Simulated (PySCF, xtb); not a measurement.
C₂H₇InO₂, SMILES C[O][InH][O]C. The values are those of a single conformer.

Harmonic wavenumbers (cm⁻¹) from GFN2-xTB (xtb) at its own minimum, in rising order: 27, 40, 59, 85, 117, 136, 243, 305, 322, 359, 424, 1035, 1045, 1124, 1125, 1129, 1131, 1400, 1410, 1461, 1467, 1475, 1477, 1497, 2857, 2884, 2908, 2915, 2919, 2926.

Problem. What does PySCF 2.14.0 with PBE-D3(BJ)/def2-SVP give at its own minimum? (An estimate is asked for; the answer gives what the named calculation found.)

Solution. 5, 53, 71, 82, 117, 181, 249, 351, 378, 502, 523, 1071, 1092, 1126, 1129, 1150, 1153, 1409, 1418, 1419, 1420, 1423, 1425, 1778, 2873, 2900, 2941, 2957, 2969, 2991. Paired by order, the mean absolute difference is 43 cm⁻¹ and the zero-point energies are 51.9 and 53.1 kcal/mol.
